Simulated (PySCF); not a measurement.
V2O7 (charge -4 and singlet state).
SMILES: `[O]=[V]([O-])([O-])[O][V](=[O])([O-])[O-]`

The closed-shell ground state was solved at several levels (PySCF, density fitting, gas phase, non-relativistic). Geometry: PBE0-D3(BJ)/def2-TZVP; no solvent, vibrations or thermal averaging. Whether so highly charged an anion holds all its electrons in the gas phase wasn't checked; a finite basis holds them in any case. No counter-ion or solvent screens the charge of this multiply charged ion. The HOMO energy is positive, so at this level the finite basis confines the outermost electrons. No diffuse functions stand in pcSseg-2, which bears on an anion's orbital energies.

```json
{"level": "wB97X-D/pcSseg-2", "basis functions": "398", "total energy (Eh)": "-2414.4064", "HOMO (eV)": "7.58", "LUMO (eV)": "16.85", "gap (eV)": "9.27"}
{"level": "PBE0/pcSseg-2", "basis functions": "398", "total energy (Eh)": "-2413.6148", "HOMO (eV)": "9.54", "LUMO (eV)": "15.40", "gap (eV)": "5.86"}
{"level": "B97-2/pcSseg-2", "basis functions": "398", "total energy (Eh)": "-2414.6534", "HOMO (eV)": "9.83", "LUMO (eV)": "15.47", "gap (eV)": "5.64"}
```

Q: Estimate the row for KT3/pcSseg-2, a basis of 398 functions; the other rows only guide the guess.

A: Total energy -2430.9805 Eh, HOMO 11.11 eV, LUMO 14.79 eV, gap 3.68 eV.

Q: Over all these levels, which gives the widest orbital gap and which the narrowest?

A: wB97X-D/pcSseg-2 (range-separated hybrid) has the widest, 9.27 eV, and KT3/pcSseg-2 (GGA) the narrowest, 3.68 eV. From the narrowest to the widest the HOMO moves by -3.53 eV and the LUMO by +2.06 eV.

Q: In the pcSseg-2 basis, how does the gap go with the fixed share of exact exchange?

A: KT3 (0 %) 3.68 eV; B97-2 (21 %) 5.64 eV; PBE0 (25 %) 5.86 eV. Each rise in the share widens the gap here.

wB97X-D is run here without its empirical dispersion term; that term would change no orbital, density or response property at a fixed geometry.

Wall time of the runs with 9 atoms in the input: B97-2/pcSseg-2 NMR shielding, 4.2 min; wB97X-D/pcSseg-2 NMR shielding, 5.7 min; KT3/pcSseg-2 NMR shielding, 5.8 min; PBE0/pcSseg-2 NMR shielding, 7.5 min. They ran on 2 threads of Intel Xeon at 2.5 GHz. The times give a sense of scale, and aren't a controlled comparison. The hosts were shared with other jobs, which can slow a run.
